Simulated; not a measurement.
Basis-set extrapolation for CH$_{3}$NSSi, SMILES `N#CS[SiH3]` (PBE0-D4/def2-TZVP geometry, frozen core). Multiplicity 1, RHF reference.

|  | def2-TZVPP | def2-QZVPP |
| --- | --- | --- |
| HF | -780.587376 | -780.611138 |
| MP2 correlation | -0.635499 | -0.682468 |
| CCSD(T) correlation | -0.701170 | not run |

Energies in hartree. Use E(X) = E(∞) + A·exp(−7.88·√X) for Hartree–Fock and E(X) = E(∞) + B·X^(−2.97) for correlation, with X = 3 and 4, and add CCSD(T) minus MP2 of the smaller set to the MP2 limit.

Problem. What is the CCSD(T) energy at the basis-set limit?

Solution. HF limit: -780.611138 + (-0.023762) × 0.13774 = -780.61441. MP2 limit: -0.682468 + (-0.046969) × 0.74074 = -0.71726. Higher-order term: -0.701170 − (-0.635499) = -0.06567. Total: -781.39734 hartree, 68.3 kcal/mol below CCSD(T)/def2-TZVPP.

Wall-clock times of runs on this molecule (7 atoms): PBE0-D4/def2-TZVPP single point, 2.1 s; PBE0-D4/def2-TZVP vibrational analysis, 98 s. They ran on 2 threads of Intel Xeon Platinum 8488C. The hosts were shared with other jobs. The program was a development build.
